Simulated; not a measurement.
A set of 12 reactions (group exchange), with CCSD(T)/CBS values in kJ/mol:

```json
{"reaction": "`N[SiH2][CH2][AlH2]` + `C[SiH2]N` → `C[SiH](N)[SiH2]N` + `[CH3][AlH2]`", "ΔE": "26.5"}
{"reaction": "`CBCCCl` + `C[SiH](S)CCl` → `CB[SiH](C)S` + `ClCCCCl`", "ΔE": "58.7"}
{"reaction": "`[GeH3][CH]1N[SiH2]1` + `CSS` → `C[S][GeH3]` + `SC1N[SiH2]1`", "ΔE": "-43.3"}
{"reaction": "`N=C1CC1N` + CH₄ → `CC1CC1=N` + NH₃", "ΔE": "-36.3"}
{"reaction": "`O=C([SiH3])CBr` + `[AlH3]` → `O=[C]([AlH2])CBr` + SiH₄", "ΔE": "-37.1"}
{"reaction": "`C[O][SbH][CH3]` + `BNCO` → `BNC(C)O` + `[CH3][SbH][OH]`", "ΔE": "-78.9"}
{"reaction": "`O=C[SiH2][SiH](O)Cl` + `FCC1CO1` → `O[SiH](Cl)[SiH2]F` + `O=CCC1CO1`", "ΔE": "-216.4"}
{"reaction": "`[CH3][SnH]([CH3])[Cl]` + `CC#CO` → `[CH3][SnH2][Cl]` + `CC#COC`", "ΔE": "80.9"}
{"reaction": "`[AlH2][CH2][AlH][GeH3]` + SiH₄ → `[SiH3][AlH][GeH3]` + `[CH3][AlH2]`", "ΔE": "25.0"}
{"reaction": "`[TeH][SiH]1CC1` + `B1N[SiH2]1` → `[TeH]B1N[SiH2]1` + `C1C[SiH2]1`", "ΔE": "8.9"}
{"reaction": "`C[SiH](N)[GeH3]` + `C1C[SiH2]1` → `[GeH3][CH]1C[SiH2]1` + `C[SiH2]N`", "ΔE": "13.8"}
{"reaction": "`C[O][InH][CH2]F` + `C#N` → `C[O][InH][C]#N` + `CF`", "ΔE": "-86.4"}
```

Computed with an electronic-structure code on PBE0-D4/def2-TZVP structures; ΔE is electronic, products minus reactants. CCSD(T)/CBS is the MP2 limit (def2-TZVPP, def2-QZVPP) plus CCSD(T) − MP2 in def2-TZVPP, frozen cores. This one scheme is used for every species. DFT in def2-TZVPP. B3LYP here is the variant with VWN-RPA as its local correlation; programs differ in this. def2 core potentials past Kr. For Br, Ge, In, Sb, Sn, Te outer-core shells are correlated without core-valence functions, which leaves a few kJ/mol of doubt a bond. Scalar relativity is left out up to krypton. Each species was taken in one conformer, which may not be the lowest. Close contacts that the SMILES don't draw, and that count in the energies: S···B 2.12 Å in `CB[SiH](C)S`; Br···Al 2.71 Å in `O=[C]([AlH2])CBr`.

(1) Give the mean, mean absolute and largest difference (level minus CCSD(T)/CBS, kJ/mol) for: B3LYP-D4, PBE, r2SCAN, PBE0, HF/def2-TZVPP, MP2/def2-TZVPP, SCS-MP2/def2-TZVPP, CCSD/def2-TZVPP, CCSD(T)/def2-TZVPP, HF/def2-QZVPP, MP2/def2-QZVPP, HF/CBS(def2), MP2/CBS(def2), CCSD/CBS(def2). (Best estimate.)

The largest T1 diagnostic in the set is 0.017, for `C[O][InH][C]#N` (customary mark 0.02).

CCSD(T)/CBS is a level of theory with its own doubt, and the functionals carry their triple-zeta basis error, so these figures describe this set and don't rank the functionals.

## Answers

(1) The calculation gave: 
```
             level  mean  mean absolute  largest
          B3LYP-D4   2.1            6.1    -13.2
               PBE   0.0           11.1    -22.6
            r2SCAN  -0.1            5.3     11.5
              PBE0  -0.8            7.2     13.1
     HF/def2-TZVPP   1.7           12.5     47.7
    MP2/def2-TZVPP  -1.8            4.9     -8.9
SCS-MP2/def2-TZVPP  -0.9            4.7     -8.0
   CCSD/def2-TZVPP  -0.5            2.9     -7.3
CCSD(T)/def2-TZVPP  -1.1            2.5     -6.0
     HF/def2-QZVPP   1.8           12.9     49.2
    MP2/def2-QZVPP  -1.2            4.9    -11.6
      HF/CBS(def2)   1.8           12.9     49.3
     MP2/CBS(def2)  -0.7            4.8    -12.3
    CCSD/CBS(def2)   0.6            1.8      9.1
```

Wall times of runs on species here (3 to 15 atoms): PBE0-D4/def2-TZVPP single point (44 runs), 0.25 to 13 s each on 2 to 4 threads, plus one NVIDIA H100 GPU for one of the runs; B3LYP-D4/def2-TZVPP single point (44 runs), 0.35 to 19 s each on 2 to 4 threads, plus one NVIDIA H100 GPU for one of the runs; CCSD(T)/def2-QZVPP single point (7 runs), 3.6 s to 6.2 min each on 2 threads; PBE0-D4/def2-TZVP relaxation (44 runs), 0.85 s to 1.7 min each on 2 to 4 threads, plus one NVIDIA H100 GPU for one of the runs; CCSD(T)/def2-TZVPP single point (44 runs), 0.55 s to 16 min each on 2 to 4 threads, plus one NVIDIA H100 GPU for one of the runs; PBE0-D4/def2-TZVP vibrational analysis (39 runs), 1.7 s to 7.1 min each on 2 to 4 threads. They ran on various AMD EPYC, Arm Neoverse and Intel Xeon processors (where recorded). Some hosts and some GPUs were shared with other jobs. The program was a development build.
